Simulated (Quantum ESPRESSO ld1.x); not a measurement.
Am59+, 36 electrons, occupied as [Kr] (the NIST ground configuration). All-electron calculation, scalar-relativistic Kohn-Sham, LDA (Slater exchange, VWN5 correlation), spin-polarised, spherical densities, point nucleus. Program: ld1.x of Quantum ESPRESSO 7.5.

Radial electron density D(r) = 4 pi r^2 rho(r):

r (bohr)  D(r) (e/bohr)
0.001531          44.10
0.001946          57.44
0.002454          72.64
0.00312           90.13
0.003935          107.4
0.005002          123.6
0.006359          134.9
0.00802           138.9
0.01019           135.1
0.01286           126.9
0.01634           121.7
0.02078           129.7
0.0262            152.3
0.03331           178.6
0.04201           185.0
0.0534            162.8
0.06789           138.0
0.08562           145.2
0.1088            167.7
0.1373            148.4
0.1745            88.72
0.2201            54.20
0.2797            46.33
0.3556            27.20
0.4485            7.483
0.5701           0.7355
0.719           0.02489
0.914         0.0001753

D(r) has 3 maxima, at r = 0.00802, 0.0394, 0.113 bohr, and minima at 0.0163, 0.0730 bohr, inside which lie 1.83, 10.77 electrons.

Run time: the calculation behind this took 0.82 s of wall time on one thread (processor not recorded).
